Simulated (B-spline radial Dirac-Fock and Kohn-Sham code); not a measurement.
Hs⁴⁺ 4d3/2: cross section and angular parameters

System: Hs⁴⁺, [Rn] 5f14 6d4 (predicted ground configuration); threshold 1478.6 eV (orbital energy of the model). These are calculated numbers from a radial B-spline solver; the model is Dirac-Hartree-Slater photoionisation with a Latter tail; cross sections with all multipoles, angular parameters from the dipole term and its interference with E2.

For linearly polarised light dσ/dΩ = σ/(4π) [1 + β P₂(cos θ) + (δ + γ cos²θ) sin θ cos φ], with θ from the polarisation vector and φ the angle between the beam and the projection of the electron momentum on the plane normal to the polarisation.

```
hν (eV)  σ (kb)       β       γ      δ
   1820     147  -0.055   0.007  0.241
   2000     134   0.149   0.129  0.174
   2840    82.8   0.728   0.098  0.025
 2984.4    76.4   0.787   0.067  0.018
   4000    44.7   1.061  -0.069  0.016
   4500    35.2   1.142  -0.081  0.025
   5180    26.1   1.223  -0.059  0.038
   5740       ?       ?       ?      ?
   6560    15.3   1.327   0.074  0.064
 9251.7    6.49   1.415   0.466  0.102
  12000    3.23   1.443   0.886  0.130
  15000    1.72   1.447   1.318  0.155
```

Question: Give the values at 5740 eV.

Answer: σ = 20.8 kb, β = 1.273, γ = -0.015, δ = 0.049.
